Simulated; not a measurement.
Ru IV, configuration [Ar] 3d10 4s2 4p5 4d5 5s1 (not the ground configuration). Calculated with a radial shooting solver on a logarithmic mesh with Libxc functionals: scalar-relativistic Kohn-Sham, r2SCAN, spin-polarised, spherical densities, finite nucleus; open shells are filled with parallel spins first (spin-orbit coupling, left out, can overturn this in heavy ions); meta-GGA in the generalised Kohn-Sham scheme; Fermi nuclear charge, rms radius 4.4809 fm.

Normalised radial functions P(r) = r R(r), r in bohr:

```
   r/bohr * 5s up (the largest magnitude, 0.748, reaches the edge; | marks zero)
 0.003555                             | *
 0.004703                             | *
 0.006273                             |  *
   0.0083                             |  *
  0.01098                             |   *
  0.01465                             |   *
  0.01938                             |   *
  0.02585                             |  *
   0.0342                             | *
  0.04562                            *|
  0.06036                          *  |
  0.07986                       *     |
   0.1065                       *     |
   0.1409                          *  |
    0.188                             | *
   0.2487                             |       *
   0.3317                             |        *
   0.4389                             | *
   0.5807                    *        |
   0.7745              *              |
    1.025                     *       |
    1.367                             |        *
    1.808                             |                       *
    2.412                             |                          *
    3.192                             |                 *
    4.223                             |       *
    5.632                             | *
    7.452                             *
```

5s up: eigenvalue -32.118 eV, 4 radial nodes at r = 0.0422, 0.168, 0.463, 1.19 bohr, <r> = 2.41 bohr, 90 % of the charge inside 3.43 bohr.

Timing: the calculation behind this took 0.21 s of wall time on one thread (processor not recorded).
